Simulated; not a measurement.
`N[SiH](F)[SiH2]F` + CH₃OH → `CO[SiH](N)F` + `F[SiH3]`  (cleavage of the Si–Si bond)

Calculated with an electronic-structure code (gas phase, PBE0-D4/def2-TZVP geometries, no zero-point term in ΔE). CCSD(T)/CBS is the MP2 limit (def2-TZVPP, def2-QZVPP) plus CCSD(T) − MP2 in def2-TZVPP, frozen cores. This one scheme is used for every species. DFT in def2-TZVPP. One conformer a species, not always the lowest.

`N[SiH](F)[SiH2]F`:

Cartesian coordinates in Å:
```
N -0.100 1.691 -0.336
Si 0.870 0.332 -0.034
F 1.738 0.414 1.318
Si -0.610 -1.485 0.148
F -2.003 -0.900 0.711
H 0.267 2.556 -0.696
H -0.992 1.814 0.113
H 1.866 0.221 -1.127
H -0.153 -2.545 1.083
H -0.884 -2.097 -1.179
```

CH₃OH:

```xyz
6

C     0.037   -0.339    0.102
O     0.023    0.754   -0.787
H     0.289   -1.224   -0.484
H    -0.940   -0.510    0.571
H     0.791   -0.227    0.891
H    -0.200    1.546   -0.292
```

`CO[SiH](N)F`:

```xyz
11

C    -0.978    0.264    1.619
O     0.098   -0.145    0.804
Si    0.275    0.236   -0.767
N     1.446   -0.807   -1.385
F    -1.172    0.096   -1.443
H    -1.942    0.051    1.148
H    -0.922    1.335    1.838
H    -0.918   -0.284    2.560
H     0.669    1.638   -1.019
H     1.943   -0.608   -2.237
H     1.502   -1.775   -1.117
```

`F[SiH3]`:

Cartesian coordinates in Å:
```
F 1.040 -0.839 -0.804
Si -0.027 0.022 0.021
H 0.677 0.686 1.143
H -1.071 -0.896 0.532
H -0.619 1.028 -0.892
```

| level | ΔE (kJ/mol) |
| --- | --- |
| B2PLYP | -139.6 |
| HF/CBS(def2) | -160.4 |

Question: What does CCSD(T)/CBS give? (An estimate is asked.)

Answer: the program gave: -136.3 kJ/mol. The listed levels differ from it by -3.3, -24.1 kJ/mol.

Largest T1 diagnostic among the species: 0.012.

In def2-TZVPP, CCSD(T) changes the Hartree–Fock value by +19.5 kJ/mol (the triples alone add +2.5 kJ/mol) and MP2 changes it by +12.2 kJ/mol. From PBE to PBE0 (25 % exact exchange), in def2-TZVPP and without D4, ΔE moves by −10.1 kJ/mol.

CCSD(T)/CBS has its own doubt, a few kJ/mol and more with outer-core shells, so smaller differences from it don't rank the levels.

Wall-clock times of runs on species here (5 to 11 atoms): PBE0-D4/def2-TZVPP single point (4 runs), 0.55 to 3.5 s each on 2 to 4 threads; PBE0-D4/def2-TZVP relaxation (4 runs), 2.8 to 38 s each on 2 to 4 threads; MP2/def2-QZVPP single point (2 runs), 16 to 22 s each on 4 threads; CCSD(T)/def2-TZVPP single point (4 runs), 1.4 s to 3.2 min each on 2 to 4 threads; PBE0-D4/def2-TZVP vibrational analysis (3 runs), 7.5 to 87 s each on 2 to 4 threads; CCSD(T)/def2-QZVPP single point (2 runs), 13 to 87 s each on 2 threads. The processor was Arm Neoverse V1 (where recorded). Some hosts were shared with other jobs. The program was a development build.
